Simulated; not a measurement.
Results of a calculation; reference values are marked as such.
Neutral roentgenium, 111 electrons, occupied as [Rn] 5f14 6d9.75 7s1 7p0.25 (fractional occupations, a model configuration). Level of theory: Dirac Kohn-Sham, PBEsol, spin-unpolarised, spherical densities, point nucleus; open shells fill j = l - 1/2 first (a radial shooting solver on a logarithmic mesh with Libxc functionals).

Radial electron density D(r) = 4 pi r^2 rho(r):

r (bohr),D(r) (e/bohr)
0.002908,167.6
0.004102,192.4
0.00574,201.0
0.008097,189.8
0.01133,170.9
0.01586,170.5
0.02237,201.9
0.0313,224.6
0.04415,199.2
0.06178,190.8
0.08645,227.2
0.1219,187.1
0.1706,161.1
0.2407,169.1
0.3368,89.93
0.4713,72.81
0.6648,56.78
0.9303,29.71
1.312,15.78
1.836,7.543
2.59,2.774
3.625,0.6957
5.072,0.1024
7.155,0.008658
10.01,0.0004902

D(r) has 5 maxima, at r = 0.00560, 0.0310, 0.0900, 0.213, 0.491 bohr, and minima at 0.0135, 0.0548, 0.156, 0.421 bohr, inside which lie 2.23, 10.55, 30.39, 63.58 electrons.

Cost: the run behind this took 0.37 s (wall time) on one thread of Arm Neoverse N1. The host was shared with other jobs.
